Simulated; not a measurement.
Values are calculated unless marked as measured or tabulated.
Pa VI, configuration [Rn]. Code: a radial shooting solver on a logarithmic mesh with Libxc functionals. Model: scalar-relativistic Kohn-Sham, PBE, spin-unpolarised, spherical densities, finite nucleus; Fermi nuclear charge, rms radius 5.6995 fm.

Unscreened Slater integrals over Kohn-Sham orbitals (cm^-1). Empty in this configuration: 5f.

F0(6p,6p): 115130
F2(6p,6p): 63615
F0(6p,6s): 123680
G1(6p,6s): 78862
F0(6p,5d): 138690
F2(6p,5d): 48751
G1(6p,5d): 14885
G3(6p,5d): 14318
F0(6p,5p): 141940
F2(6p,5p): 42293
G0(6p,5p): 7468.0
G2(6p,5p): 10340
F0(6p,5f): 127250
F2(6p,5f): 59706
G2(6p,5f): 40819
G4(6p,5f): 30435
F0(6s,6s): 135700
F0(6s,5d): 158620
G2(6s,5d): 28251
F0(6s,5p): 163320
G1(6s,5p): 14778
F0(6s,5f): 141640
G3(6s,5f): 47336
F0(5d,5d): 219790
F2(5d,5d): 116800
F4(5d,5d): 79598
F0(5d,5p): 235940
F2(5d,5p): 123500
G1(5d,5p): 153880
G3(5d,5p): 97119
F0(5d,5f): 176070
F2(5d,5f): 83612
F4(5d,5f): 53674
G1(5d,5f): 98283
G3(5d,5f): 60750
G5(5d,5f): 43348
F0(5p,5p): 257320
F2(5p,5p): 139070
F0(5p,5f): 183560
F2(5p,5f): 79170
G2(5p,5f): 61976
G4(5p,5f): 42204
F0(5f,5f): 151420
F2(5f,5f): 76791
F4(5f,5f): 50396
F6(5f,5f): 37054

The run behind this needed 0.15 s (wall time) on one thread (processor not recorded).
